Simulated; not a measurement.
`CO[SiH2]C` + CH₃OH → `CO[SiH2]OC` + CH₄ at 700 K and 1 bar (ligand exchange at the Si–C bond).

Isolated molecules relaxed with PBE0-D4/def2-TZVP; ΔE leaves out vibrations. CCSD(T)/CBS is the MP2 limit (def2-TZVPP, def2-QZVPP) plus CCSD(T) − MP2 in def2-TZVPP, frozen cores. This one scheme is used for every species. One conformer a species, not always the lowest.

| species | CCSD(T)/CBS energy (Eh) | H − E (kJ/mol) | S (J/(mol·K)) |
| --- | --- | --- | --- |
| `CO[SiH2]C` | -445.20896 | 329.8 | 453.3 |
| CH₃OH | -115.61712 | 170.8 | 288.5 |
| `CO[SiH2]OC` | -520.40828 | 354.9 | 492.1 |
| CH₄ | -40.46206 | 145.9 | 224.0 |

H − E and S are ideal-gas, rigid-rotor, harmonic terms from PBE0-D4/def2-TZVP, for one conformer and one mirror image of each species. 1 Eh = 2625.50 kJ/mol, R = 8.31446 J/(mol·K).

Question: By hand: ΔE, ΔH, ΔS and ΔG.

Answer: ΔE = (-520.40828) + (-40.46206) − (-445.20896) − (-115.61712) = -0.04426 Eh = -116.2 kJ/mol. Δ(H − E) = 354.9 + 145.9 − 329.8 − 170.8 = 0.2, so ΔH = -116.0 kJ/mol. ΔS = 492.1 + 224.0 − 453.3 − 288.5 = -25.7 J/(mol·K). ΔG = -116.0 − 700 × (-25.7)/1000 = -98.0 kJ/mol.

Question: By hand: the equilibrium constant, and the temperature at which ΔG would vanish if ΔH and ΔS stayed fixed.

Answer: log₁₀ K = −ΔG/(RT ln 10) = 7.3. ΔG = 0 at ΔH/ΔS = 4514 K, far beyond where these terms or the molecules hold.

ΔH outweighs TΔS. A doubt of 5 kJ/mol in ΔE shifts log₁₀ K by 0.4 here. Other conformers and mirror images would add mixing entropy, several J/(mol·K) or more a flexible species. Modes under 60 cm⁻¹, often nearly free rotors, make the harmonic entropy too high. These are equilibria of isolated gas molecules and say nothing of rates. Largest T1 diagnostic: 0.011 (customary marks: 0.02 for closed shells, 0.045 for open ones).

Wall-clock times of runs on species here (5 to 13 atoms): PBE0-D4/def2-TZVPP single point (4 runs), 0.25 to 3.3 s each on 2 to 4 threads; MP2/def2-QZVPP single point (2 runs), 18 to 27 s each on 4 threads; CCSD(T)/def2-QZVPP single point (2 runs), 4.8 to 87 s each on 2 threads; PBE0-D4/def2-TZVP vibrational analysis (4 runs), 1.7 s to 3.4 min each on 2 to 4 threads. They ran on Arm Neoverse V2 or Intel Xeon Platinum 8259CL (where recorded). Some hosts were shared with other jobs. The program was a development build.
